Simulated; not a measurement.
Input for the program:
Input:
```yaml
crystal:
  periodic: [false, false, false]
  atoms:
    - {symbol: Si, position_ang: [0.30534902, 0.30108305, 0.30322167]}
    - {symbol: Cl, position_ang: [-0.85134863, -0.87589088, 1.47732074]}
    - {symbol: Cl, position_ang: [1.47133362, -0.85554212, -0.88186222]}
    - {symbol: Cl, position_ang: [-0.87144888, 1.48348225, -0.84517049]}
basis:
  gaussian:
    orbitals: 6-311G__.json
magnetization: {spin_polarized: true, initial_magnetization: 1}
correlation: {method: ccsd_t}
scf: {lower_state_search: off}
```
The basis file holds 6-311G** in the JSON format of the Basis Set Exchange.

Task: What does this run give for the MP2 correlation energy, T1 diagnostic, coupled-cluster correlation energy (without the perturbative part), number of basis functions?

Result: 
```
Property                                                                 Value
------------------------------------------------------------------  ----------
MP2 correlation energy                                              -0.4776 Eh
T1 diagnostic                                                            0.012
coupled-cluster correlation energy (without the perturbative part)  -0.5161 Eh
number of basis functions                                                  108
```
